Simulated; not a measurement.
B₃C₂, relaxed as a doublet with UKS PBE0-D4/def2-SVP, starting from the GFN2-xTB geometry. Force threshold 0.02 eV/Å.

The charge 0 doublet is spin-contaminated (final ⟨S²⟩ up to 1.36, 0.75 for a pure state). Another isomer (doublet) lies 0.27 eV lower at PBE0-D4/def2-TZVP; other spin states weren't run for this one.

Start:

```xyz
5

B    -1.048   -0.717    0.127
B     0.480    0.542   -0.595
B    -0.672   -0.263   -1.240
C     0.021   -0.039    0.912
C     1.219    0.478    0.797
```

(1) Estimate the energy that the relaxation releases and the steps that it takes.

(2) Does the start keep its bonding?

(3) Predict the relaxed structure.

## Answers

(1) 0.75 eV, in 8 steps; 8 s on 4 threads of Arm Neoverse V2 on a shared host. No frequencies were taken in this run, so the end may be a saddle point.

(2) By distances, no bond broke or formed. The bond that changes most is B1–B2, from 2.11 to 1.77 Å (atoms count from 1).

(3) 
```xyz
5

B    -0.9463   -0.6146    0.0851
B     0.4112    0.3552   -0.4915
B    -0.7931   -0.2258   -1.4227
C     0.1220   -0.1172    1.0005
C     1.2063    0.6024    0.8285
```
Bond lengths: 3 × B–B 1.56 to 1.77 Å; 3 × B–C 1.49 to 1.59 Å; 1 × C–C 1.31 Å.
